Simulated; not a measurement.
The numbers below are computed, except where a source is named.
Ir+, configuration [Xe] 4f14 5d6.75 6s1.25 (fractional occupations, a model configuration). Code: a radial shooting solver on a logarithmic mesh with Libxc functionals. Model: scalar-relativistic Kohn-Sham, PBE, spin-polarised, spherical densities, finite nucleus; open shells are filled with parallel spins first (spin-orbit coupling, left out, can overturn this in heavy ions); Fermi nuclear charge, rms radius 5.4032 fm.

Unscreened Slater integrals over Kohn-Sham orbitals (hartree). They are taken over the spin-up orbitals.

F0(6s,6s): 0.34058
F0(6s,5d): 0.39842
G2(6s,5d): 0.10360
F0(6s,5p): 0.42296
G1(6s,5p): 0.032134
F0(5d,5d): 0.54994
F2(5d,5d): 0.28223
F4(5d,5d): 0.18549
F0(5d,5p): 0.63811
F2(5d,5p): 0.30859
G1(5d,5p): 0.36608
G3(5d,5p): 0.22568
F0(5p,5p): 0.79273
F2(5p,5p): 0.42719

Derived for the open shells (J is the average intra-shell exchange parameter used in DFT+U). 5d: Racah B = F2/49 - 5 F4/441 = 0.003657 hartree, C = 35 F4/441 = 0.01472 hartree, C/B = 4.03, F4/F2 = 0.657, J = (F2 + F4)/14 = 0.03341 hartree.

Timing: the run behind this took 0.32 s of wall time on one thread (processor not recorded).
